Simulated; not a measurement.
Species: a nucleus of charge 90.9 with 91 electrons. Configuration: [Rn] 5f2 6d1 7s2. All-electron calculation, scalar-relativistic Kohn-Sham, PBE, spin-unpolarised, spherical densities, finite nucleus; Fermi nuclear charge, rms radius 5.6995 fm. Program: a radial shooting solver on a logarithmic mesh with Libxc functionals.

Radial electron density D(r) = 4 pi r^2 rho(r):

```
   r/bohr * D(r) (the largest magnitude, 178, reaches the edge; | marks zero)
 0.001702 |           *
 0.001997 |              *
 0.002343 |                 *
  0.00275 |                    *
 0.003227 |                        *
 0.003787 |                           *
 0.004444 |                               *
 0.005215 |                                  *
  0.00612 |                                     *
 0.007182 |                                       *
 0.008428 |                                       *
  0.00989 |                                       *
   0.0117 |                                      *
  0.01373 |                                    *
  0.01611 |                                   *
  0.01891 |                                   *
  0.02219 |                                     *
  0.02604 |                                         *
  0.03056 |                                              *
  0.03586 |                                                    *
  0.04208 |                                                      *
  0.04938 |                                                     *
  0.05795 |                                                *
    0.068 |                                            *
   0.0798 |                                           *
   0.0944 |                                              *
   0.1108 |                                                   *
     0.13 |                                                   *
   0.1526 |                                            *
    0.179 |                                   *
   0.2101 |                               *
   0.2465 |                                 *
   0.2893 |                                     *
   0.3395 |                                  *
   0.3984 |                          *
   0.4676 |                 *
   0.5487 |            *
   0.6439 |           *
   0.7617 |          *
   0.8939 |       *
    1.049 |     *
    1.231 |   *
    1.445 |  *
    1.695 | *
    1.989 | *
    2.334 |*
     2.74 |*
    3.215 *
    3.773 *
    4.427 *
    5.237 *
    6.146 *
    7.212 *
    8.464 *
    9.932 *
    11.66 *
    13.68 *
```

D(r) has 4 maxima, at r = 0.00877, 0.0431, 0.120, 0.299 bohr, and minima at 0.0176, 0.0761, 0.213 bohr, inside which lie 1.84, 10.85, 30.17 electrons.

Cost: the calculation behind this took 0.17 s on one thread (processor not recorded).
